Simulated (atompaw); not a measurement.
# Pseudopotential generation for At: PAW (atompaw), PBE, scalar-relativistic.

| Item | Value |
| --- | --- |
| Element | astatine |
| Generator | atompaw 4.2.0.5 |
| Type | PAW |
| Functional | PBE |
| Relativity | scalar-relativistic |
| Frozen core | [Xe] 4f14 5d10 |
| Valence charge | 7 |
| Reference configuration | 6s2 6p5 |
| Partial waves | 6s (bound): rc 1.55 bohr; 6s channel at 1.2 Ry: rc 2.40 bohr; 6p (bound): rc 2.40 bohr; 6p channel at 1.3 Ry: rc 2.40 bohr; 6d channel at -0.1 Ry: rc 2.40 bohr |
| Local potential | vpsmatchnc scheme with l = 3 at 1 Ry, radius 1.95 bohr |
| Core correction | smooth core density matched at 1.75 bohr |
| Augmentation charge | besselshape compensation charge, radius 1.90 bohr; PAW radius 2.40 bohr; waves and projectors: custom rrkj gramschmidtortho |

All-electron outer shells of the reference configuration (PBE, scalar-relativistic, ld1.x):

```csv
shell,level (eV),outermost node (bohr),outermost maximum (bohr)
5p,-116.83,0.46,0.82
5d,-39.62,0.49,0.97
6s,-19.37,0.93,1.70
6p,-6.67,1.07,2.19
```

Problem. Is a potential produced?

Solution. No. atompaw 4.2.0.5 stopped with "atompaw: The overlap operator has at least one negative eigenvalue!": the overlap operator built from these waves and projectors is not positive definite.

Timing: the atompaw run behind this lasted 16 s of wall time on one thread (processor not recorded).
